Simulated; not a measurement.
`B/N=C(/O)[SiH3]` + `[AlH2][SeH]` → `[AlH2][Se][SiH3]` + `BN=CO` at 600 K and 1 bar (ligand exchange at the Si–C bond).

Calculated with an electronic-structure code (gas phase, PBE0-D4/def2-TZVP geometries, no zero-point term in ΔE). CCSD(T)/CBS is the MP2 limit (def2-TZVPP, def2-QZVPP) plus CCSD(T) − MP2 in def2-TZVPP, frozen cores. For Se outer-core shells are correlated without core-valence functions, which leaves a few kJ/mol of doubt a bond. Scalar relativity is left out up to krypton. One conformer a species, not always the lowest.

```json
{"species": "`B/N=C(/O)[SiH3]`", "CCSD(T)/CBS energy (Eh)": "-485.40570", "H − E (kJ/mol)": "253.6", "S (J/(mol·K))": "444.4"}
{"species": "`[AlH2][SeH]`", "CCSD(T)/CBS energy (Eh)": "-2644.54675", "H − E (kJ/mol)": "92.3", "S (J/(mol·K))": "332.5"}
{"species": "`[AlH2][Se][SiH3]`", "CCSD(T)/CBS energy (Eh)": "-2934.85173", "H − E (kJ/mol)": "159.9", "S (J/(mol·K))": "425.1"}
{"species": "`BN=CO`", "CCSD(T)/CBS energy (Eh)": "-195.12883", "H − E (kJ/mol)": "194.4", "S (J/(mol·K))": "351.0"}
```

H − E and S are ideal-gas, rigid-rotor, harmonic terms from PBE0-D4/def2-TZVP, for one conformer and one mirror image of each species. 1 Eh = 2625.50 kJ/mol, R = 8.31446 J/(mol·K).

Task: By hand: ΔE, ΔH, ΔS and ΔG.

Result: ΔE = (-2934.85173) + (-195.12883) − (-485.40570) − (-2644.54675) = -0.02811 Eh = -73.8 kJ/mol. Δ(H − E) = 159.9 + 194.4 − 253.6 − 92.3 = 8.4, so ΔH = -65.4 kJ/mol. ΔS = 425.1 + 351.0 − 444.4 − 332.5 = -0.8 J/(mol·K). ΔG = -65.4 − 600 × (-0.8)/1000 = -64.9 kJ/mol.

Task: By hand: the equilibrium constant, and the temperature at which ΔG would vanish if ΔH and ΔS stayed fixed.

Result: log₁₀ K = −ΔG/(RT ln 10) = 5.6. ΔG = 0 at ΔH/ΔS = 81750 K, far beyond where these terms or the molecules hold.

The number of gas molecules stays the same, so ΔS is small and ΔH decides. A doubt of 5 kJ/mol in ΔE shifts log₁₀ K by 0.4 here. Other conformers and mirror images would add mixing entropy, several J/(mol·K) or more a flexible species. These are equilibria of isolated gas molecules and say nothing of rates. Largest T1 diagnostic: 0.015 (customary marks: 0.02 for closed shells, 0.045 for open ones).

Wall-clock times of runs on species here (5 to 11 atoms): PBE0-D4/def2-TZVPP single point (4 runs), 1.4 to 4.4 s each; MP2/def2-QZVPP single point (4 runs), 6.5 to 26 s each; PBE0-D4/def2-TZVP relaxation (4 runs), 8 to 77 s each; CCSD(T)/def2-TZVPP single point (4 runs), 9.5 s to 1.9 min each; PBE0-D4/def2-TZVP vibrational analysis (4 runs), 34 s to 2.5 min each. They ran on 2 to 4 threads of various Arm Neoverse processors (where recorded). Some hosts were shared, so the times are rough. The program was a development build.
